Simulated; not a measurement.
Geometry optimisation, UKS B3LYP-D4/def2-SVP.

input.yaml

```yaml
crystal:
  periodic: [false, false, false]
  atoms:
    - { symbol: Sn, position_ang: [0.023594, 0.046756, -0.072387] }
    - { symbol: H, position_ang: [-0.003001, -0.005123, 1.662759] }
    - { symbol: H, position_ang: [1.642687, -0.040222, -0.636821] }
    - { symbol: H, position_ang: [-0.85228, 1.420526, -0.62415] }
    - { symbol: O, position_ang: [-0.916718, -1.61443, -0.655337] }
    - { symbol: H, position_ang: [-1.373612, -2.055291, 0.073535] }
    - { symbol: F, position_ang: [-0.000371, 0.003183, 3.7606] }
magnetization:
  spin_polarized: true
  initial_magnetization: 1
basis:
  gaussian: { orbitals: def2-SVP }
hamiltonian:
  xc: b3lyp
  dispersion: d4
relax:
  f_tol: 0.03
  max_steps: 50
```

Run as:

```bash
$ dft run input.yaml --threads 2 --pin off --max-ram 3072MiB --backend cpu --events-out ev --progress --plain --runs-dir out
```

**Question.** Where does it end, and by what steps?

**Answer.** The run ended unconverged. After 49 steps the energy has fallen by 2.925 eV; O5 moved furthest, 1.31 Å. Parted: Sn1–H2 (1.74 → 2.59 Å). Joined: H2–F7 (2.10 → 0.98 Å).

| step | energy less start (eV) | largest force component (eV/Å) | accepted |
| --- | --- | --- | --- |
| 0 | 0.0000 | 0.640 | yes |
| 2 | -0.4093 | 1.318 | yes |
| 4 | -2.0769 | 0.942 | yes |
| 6 | -2.2976 | 0.303 | yes |
| 8 | -2.3170 | 0.346 | yes |
| 10 | -2.3786 | 0.213 | yes |
| 12 | -2.3994 | 0.251 | yes |
| 14 | -2.4102 | 0.142 | yes |
| 16 | -2.3875 | 2.014 | no |
| 18 | -2.4314 | 0.219 | yes |
| 20 | -2.3746 | 2.323 | no |
| 22 | -2.4521 | 0.174 | yes |
| 24 | -2.4560 | 1.512 | no |
| 26 | -2.4850 | 0.382 | yes |
| 28 | -2.5267 | 0.437 | yes |
| 30 | -2.5613 | 0.625 | yes |
| 32 | -2.5908 | 0.559 | yes |
| 34 | -2.6056 | 0.628 | yes |
| 36 | -2.6485 | 1.034 | yes |
| 38 | -2.8009 | 0.668 | yes |
| 40 | -2.8005 | 0.834 | no |
| 42 | -2.8690 | 0.233 | yes |
| 44 | -2.8896 | 0.581 | yes |
| 46 | -2.9042 | 0.058 | yes |
| 48 | -2.9096 | 0.584 | yes |
| 49 | -2.9248 | 0.366 | yes |

```xyz
7
Properties=species:S:1:pos:R:3
Sn 0.270 0.498 -0.067
H -0.252 -0.932 2.030
H 1.588 -0.208 -0.998
H -0.940 1.228 -1.128
O -0.715 -1.204 0.576
H -1.664 -1.199 0.381
F 0.234 -0.428 2.713
```

Time of the run: 2.2 min on 2 threads of Arm Neoverse V2, with other jobs on the host, peak memory 0.16 GiB.
